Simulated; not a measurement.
Consider the ligand exchange at a B–N bond: `O=C=NB(Cl)Cl` + CH₃SH → `CSB(Cl)Cl` + `N=C=O`.

Calculated with an electronic-structure code (gas phase, PBE0-D4/def2-TZVP geometries, no zero-point term in ΔE). CCSD(T)/CBS is the MP2 limit (def2-TZVPP, def2-QZVPP) plus CCSD(T) − MP2 in def2-TZVPP, frozen cores. This one scheme is used for every species. One conformer a species, not always the lowest.

`O=C=NB(Cl)Cl`:

```xyz
6

O    -0.706   -1.874   -1.775
C    -0.532   -1.123   -0.912
N    -0.423   -0.382    0.028
B     0.269    0.682    0.630
Cl    1.633    1.437   -0.163
Cl   -0.241    1.260    2.193
```

CH₃SH:

```xyz
6

C     0.418    0.177    0.189
S    -1.194   -0.637    0.249
H     1.123   -0.378   -0.428
H     0.789    0.190    1.214
H     0.334    1.204   -0.163
H    -1.470   -0.555   -1.061
```

`CSB(Cl)Cl`:

```xyz
8

C    -1.123    0.146    0.658
S    -0.329   -1.024   -0.467
B     1.251   -0.292   -0.813
Cl    1.772    1.235   -0.133
Cl    2.319   -1.162   -1.891
H    -0.541    0.256    1.571
H    -2.100   -0.272    0.896
H    -1.249    1.114    0.178
```

`N=C=O`:

Cartesian coordinates in Å:
```
N -0.713 -0.252 0.122
C 0.423 0.154 0.199
O 1.496 0.539 0.412
H -1.206 -0.441 -0.732
```

```tsv
species	CCSD/def2-SVP energy (Eh)
`O=C=NB(Cl)Cl`	-1111.38709
CH₃SH	-437.88499
`CSB(Cl)Cl`	-1381.15864
`N=C=O`	-168.10200
```

(1) Work out ΔE.

(2) What do rigid-rotor, harmonic-oscillator terms from PBE0-D4/def2-TZVP frequencies (298.15 K, 1 bar) make of the CCSD(T)/CBS value? (Best estimate.)

Largest T1 diagnostic among the species: 0.018.

Answers

(1) ΔE = (-1381.15864) + (-168.10200) − (-1111.38709) − (-437.88499) = 0.01144 Eh = +30.0 kJ/mol. CCSD(T)/CBS gives +13.7 kJ/mol.

(2) The calculation gave: ΔZPE = +1.9 kJ/mol, ΔH = +16.0 kJ/mol, ΔS = -13 J/(mol·K), ΔG = +19.8 kJ/mol.

From PBE to PBE0 (25 % exact exchange), in def2-TZVPP and without D4, ΔE moves by +4.0 kJ/mol. The D4 term adds −5.9 kJ/mol with B3LYP and −2.9 kJ/mol with PBE0; it sums over pairs of atoms, weighted by their polarisabilities, and B3LYP, whose exchange is more repulsive, gets the larger term. At CCSD(T), def2-SVP lies +12.9 kJ/mol from the extrapolated value and def2-TZVPP +3.7 kJ/mol.

B3LYP here is the variant with VWN-RPA as its local correlation; programs differ in this.

Wall-clock times of runs on species here (4 to 8 atoms): PBE0-D4/def2-TZVPP single point (4 runs), 0.35 to 2.9 s each on 2 to 4 threads; CCSD(T)/def2-SVP single point (4 runs), 0.2 to 2.4 s each on 2 to 4 threads; MP2/def2-QZVPP single point (2 runs), 9.5 to 14 s each on 4 threads; CCSD(T)/def2-QZVPP single point (2 runs), 14 to 28 s each on 2 to 4 threads; CCSD(T)/def2-TZVPP single point (4 runs), 1.4 to 84 s each on 2 to 4 threads; PBE0-D4/def2-TZVP vibrational analysis (4 runs), 7.5 to 97 s each on 2 to 4 threads. They ran on Arm Neoverse V2 or Intel Xeon 6975P-C (where recorded). Some hosts were shared, and the program was a development build.
